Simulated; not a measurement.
Species: Fr86+. Configuration: 1s1. Calculated with a radial shooting solver on a logarithmic mesh with Libxc functionals: scalar-relativistic Kohn-Sham, BLYP, spin-polarised, spherical densities, finite nucleus; open shells are filled with parallel spins first (spin-orbit coupling, left out, can overturn this in heavy ions); Fermi nuclear charge, rms radius 5.6951 fm.

Normalised radial functions P(r) = r R(r), r in bohr:

```
   r/bohr * 1s up, o 2s up, + 2p up (the largest magnitude, 7.27, reaches the edge; | marks zero, & curves that meet)
  0.00092                             +   o    *
 0.001106                             +   o      *
  0.00134                             +    o      *
 0.001611                             +    o        *
 0.001936                             +     o        *
 0.002327                             |+     o         *
  0.00282                             |+     o           *
 0.003389                             |+      o            *
 0.004074                             |+      o             *
 0.004897                             | +      o              *
 0.005886                             | +      o                *
 0.007132                             |  +     o                 *
 0.008573                             |   +   o                  *
  0.01031                             |    + o                   *
  0.01239                             |    o+                   *
  0.01501                             |  o    +               *
  0.01804                             o         +          *
  0.02169                         o   |          +      *
  0.02607                      o      |            +*
  0.03158                  o          |         *    +
  0.03796               o             |      *        +
  0.04563             o               |   *           +
  0.05485             o               | *            +
  0.06646               o             |*          +
  0.07989                  o          *         +
  0.09603                     o       *      +
   0.1154                        o    *   +
   0.1399                           o * +
   0.1681                            o*+
   0.2021                             &
```

1s up: eigenvalue -115434 eV, 0 radial nodes, <r> = 0.0146 bohr, 90 % of the charge inside 0.0270 bohr. 2s up (empty): eigenvalue -29506 eV, 1 radial node at r = 0.0180 bohr, <r> = 0.0590 bohr, 90 % of the charge inside 0.0915 bohr. 2p up (empty): eigenvalue -26876 eV, 0 radial nodes, <r> = 0.0533 bohr, 90 % of the charge inside 0.0864 bohr.

The run behind this needed 0.04 s (wall time) on one thread (processor not recorded).
